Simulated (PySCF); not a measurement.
## Does the structure fit the spectrum?

A compound C7H10O4 gives the data below (simulated from a calculation) and was assigned the structure `C[C@@H](OC=O)C(=O)OC1CC1`.

¹³C{¹H} NMR (computed): δ 164.1 (C), 163.5 (C), 65.3 (CH2), 51.3 (CH), 15.9 (CH3), 8.0 (CH2, 2C).

¹H NMR (500 MHz, computed): δ 5.22 (m, 1H), 4.54 (q, 2H), 1.35 (t, 3H), 1.05 (m, 2H), 0.78 (m, 2H).

No solvent, fast rotation and ring inversion assumed for equivalent nuclei, relativity neglected, a single conformation. GFN2-xTB geometry; shieldings: GIAO PBE0/pcSseg-1; PySCF.

Shifts are taken against calculated references (same method and geometry level): ¹H, ¹³C against TMS.

Question: Compare with the shifts computed for the proposed structure, pairing carbons in order of shift.

Answer: Mapped SMILES: `[CH3:1][C@@H:2]([O:3][CH:4]=[O:5])[C:6](=[O:7])[O:8][CH:9]1[CH2:10][CH2:11]1`; H(Xn) means a hydrogen on atom n.

```tsv
atom	computed for proposal	given list	difference
C6	175.9	164.1	+11.8
C4	166.0	163.5	+2.5
C2	73.5	65.3	+8.2
C9	50.6	51.3	-0.7
C1	19.4	15.9	+3.5
C10	7.5	8.0	-0.5
C11	7.1	8.0	-0.9
```

The rms difference is 5.7 ppm and the largest +11.8 ppm at C6 (ester carbonyl carbon). The proposal also would give 7 carbon signals, not 6. The carbon types in order of shift don't match either: C, CH, CH, CH, CH3, CH2, CH2 for the proposal against C, C, CH2, CH, CH3, CH2, CH2 in the data. The proposal doesn't fit.

Question: Which isomer fits?

Answer: `CCOC(=O)C(=O)OC1CC1`.

Carbon types of the structure: 2 × C, 1 × CH, 3 × CH2, 1 × CH3, which accounts for all hydrogens. δC 164.1, 163.5: ester carbonyl carbon; lone-pair donation from the attached heteroatom keeps it upfield of a ketone carbonyl. δC 65.3: sp3 CH2 bonded to O; deshielded by the electronegative neighbour. δC 51.3, 8.0: three-membered-ring carbon. δC 15.9: methyl carbon; aliphatic region, no heteroatom directly attached.

Other isomers checked: COC(=O)C(=O)OC1CCC1 (rms 10.7 ppm); CC(C)[C@H]1COC(=O)C(=O)O1 (rms 13.2 ppm).

The shifts were computed for this structure.

Shifts are as computed. Against solution values, carbons near 30 ppm lie about +3 ppm off and those near 130 ppm about +5 ppm. Of 1211 compounds with measured shifts, 218 miss one by over three times the rms of a fit or turn the order of signals round; such compounds aren't used in these exercises. Multiplicities follow the n + 1 count of equivalent neighbours, as no J values were calculated; m marks all less simple cases, F and P coupling included.

Time and hardware: 4 timed runs behind this (PBE0/pcSseg-1 NMR shielding; inputs of 21 atoms) took 51 s to 3.2 min of wall time each, on one thread of Arm Neoverse V1 or Intel Xeon Platinum 8488C (where recorded). Some hosts were shared with other jobs.
